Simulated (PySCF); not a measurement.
Run record for `C[AsH]CCF`: BHandHLYP/def2-SVPD, start guess vsap, TDA, 6 singlets.

Method: TDA BHandHLYP/def2-SVPD, vertical, gas phase, core orbitals frozen in the response (PySCF 2.14.0, density-fitted response routines). Geometry: GFN2-xTB. The input is one job of a driver script: a line of settings, then coordinates in Å.

Command:
```bash
OMP_NUM_THREADS=1 python probes_run.py task.json out
```

Input:
```
{"job": {"kind": "uv", "xc": "BHandHLYP", "basis": "def2-SVPD", "nstates": 6, "ntriplets": 0, "tda": true, "scf": {"guess": "vsap"}}, "charge": 0, "multiplicity": 1}
C     -2.225626    -0.086492    -0.340040
As    -0.457209    -0.345246    -1.177737
C      0.589822     0.504217     0.287585
C      2.034645     0.060006     0.206303
F      2.465551     0.182520    -1.100141
H     -2.974454    -0.688899    -0.850178
H     -2.518953     0.959139    -0.431933
H     -2.216948    -0.356133     0.714167
H     -0.273313    -1.740134    -0.625389
H      0.185114     0.254020     1.269793
H      0.533193     1.589133     0.162874
H      2.709740     0.667425     0.819654
H      2.144049    -0.999070     0.463570
```

Output:
```
final grid: 101280 points
cycle   1  E = -2452.8207962661  dE =  1.731e-01  |g| = 2.209e+00  |ddm| = 6.582e+00
cycle   2  E = -2452.5634114263  dE =  2.574e-01  |g| = 2.629e+00  |ddm| = 6.956e+00
cycle   3  E = -2454.2584615427  dE = -1.695e+00  |g| = 2.721e-01  |ddm| = 3.785e+00
cycle   4  E = -2454.2699640940  dE = -1.150e-02  |g| = 1.951e-01  |ddm| = 5.568e-01
cycle   5  E = -2454.2770807368  dE = -7.117e-03  |g| = 2.251e-02  |ddm| = 1.897e-01
cycle   6  E = -2454.2771992835  dE = -1.185e-04  |g| = 8.698e-03  |ddm| = 4.669e-02
cycle   7  E = -2454.2772180762  dE = -1.879e-05  |g| = 1.782e-03  |ddm| = 1.527e-02
cycle   8  E = -2454.2772189471  dE = -8.710e-07  |g| = 4.515e-04  |ddm| = 4.134e-03
cycle   9  E = -2454.2772190098  dE = -6.266e-08  |g| = 2.096e-04  |ddm| = 9.983e-04
cycle  10  E = -2454.2772190221  dE = -1.227e-08  |g| = 4.712e-05  |ddm| = 3.178e-04
cycle  11  E = -2454.2772190228  dE = -7.849e-10  |g| = 8.247e-06  |ddm| = 1.030e-04
converged SCF energy = -2454.2772190228

Static polarisability (au): isotropic 69.253, principal 59.882 66.229 81.648

Singlet excitations
state   eV       nm        f      main configurations
  1   6.4610    191.9   0.07624   H->L 0.90
  2   6.6850    185.5   0.12122   H->L+1 0.78, H->L+2 0.09
  3   7.2189    171.7   0.12440   H->L+2 0.80
  4   7.6807    161.4   0.06571   H->L+3 0.83
  5   8.1522    152.1   0.02149   H->L+4 0.67, H-1->L 0.14
  6   8.2915    149.5   0.04310   H-1->L 0.61, H->L+4 0.17, H->L+5 0.12
```

H and L stand for HOMO and LUMO; the number after each pair is its weight.

Question: How does the lowest singlet excitation compare with the HOMO–LUMO gap?

Answer: HOMO -7.93 eV and LUMO 0.93 eV give a gap of 8.86 eV; S1 at 6.46 eV lies 2.40 eV below it.

Question: Give S1 in cm⁻¹ and kJ/mol.

Answer: 6.4610 eV × 8065.54 = 52111 cm⁻¹; × 96.485 = 623.4 kJ/mol.

In short: SCF converged in 11 cycles with 185 basis and 759 fitting functions; HOMO -7.93 eV, LUMO 0.93 eV; lowest singlet 6.46 eV; mean polarisability 69.3 au.

 The BHandHLYP/def2-SVPD calculation is non-relativistic and has no spin–orbit coupling, an omission that weighs most on arsenic.

Question: How long does this job take on AMD EPYC 9R45, one thread, no GPU, shared host with 96 logical CPUs at a one-minute load of 44? And the peak memory of the process?

Answer: About 10 s, with 0.70 GiB resident at the peak, the Python interpreter and its libraries included.

The values belong to the conformer `[CH3:1][AsH:2][CH2:3][CH2:4][F:5]`: C1–As2–C3–C4 160°, As2–C3–C4–F5 47°.
